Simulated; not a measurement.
Which method gave which barrier?

Saddle point of C2H4BrCl, singlet (C₂H₄BrCl (ClCCBr) → C₂H₃Cl (C=CCl) + HBr; bonds formed: Br1–H8; bonds broken: Br1–C2, C5–H8), PBE0-D4/def2-TZVP structure:

```tsv
atom	x (Å)	y (Å)	z (Å)
Br1	-2.3539	0.3555	-0.3439
C2	0.0442	-0.7845	-0.1166
H3	-0.3878	-1.4506	0.6182
H4	0.0007	-1.0751	-1.1577
C5	0.6808	0.3798	0.2944
Cl6	1.6193	1.3113	-0.8210
H7	0.9462	0.5207	1.3359
H8	-0.5495	0.7429	0.1907
```

Basis: def2-TZVPP, with def2-QZVPP for the basis limit; cores frozen in the correlated methods. Filled d shells of the heavier atoms are correlated. The def2 sets are not built for correlating such inner shells, so the correlated values are less sure here. Extrapolation: Hartree–Fock as exp(−7.88 √X), correlation as X^−2.97. Four methods, as single points on the PBE0-D4 structures, gave these electronic barriers from the start structure: 2.310, 2.449, 2.842, 2.992 eV.

Problem. The methods were, in alphabetical order, CCSD(T), HF, PBE-D4, r2SCAN-D4. Which gave which? (A judgement: the text doesn't fix the answer.)

Solution. The calculation gives: PBE-D4 2.310; r2SCAN-D4 2.449; CCSD(T) 2.842; HF 2.992 eV. For comparison, CCSD(T) at an estimated basis limit (MP2 extrapolated from triple and quadruple zeta, plus CCSD(T) − MP2 in triple zeta) gives 2.791 eV.

T1 diagnostic: at most 0.021.

For scale, one of the runs: CCSD(T)/def2-TZVPP, 208 basis functions, launched by `dft run in.yaml --threads 4 --pin off --events-out ev --progress --plain --max-ram 9574MiB`. Time: 94 s of wall clock on 4 CPU threads of a Oxide Virtual Turin-like; the host was shared. Peak host memory: 2.8 GiB.
